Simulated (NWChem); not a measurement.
|  | SMILES | formula | geometry optimised at |
|---|---|---|---|
| A | CCF | C2H5F | PBE0/def2-SVP |
| B | [Pb]([NH2])[Cl] | PbNH2Cl, singlet | PBE0/def2-SVP |
| C | C[SiH2]F | CH5FSi | PBE0/def2-SVP |
| D | [F][SnH2][CH3] | CH5FSn | PBE0/def2-SVP |

Rank by lowest singlet excitation energy, lowest first, as NWChem gives it at B3LYP/def2-SVPD, TDA; def2 core potentials past Kr. Flexible species stand in one conformer each, which need not be the lowest.

B (4.21 eV), D (6.71 eV), C (8.04 eV), A (8.61 eV)
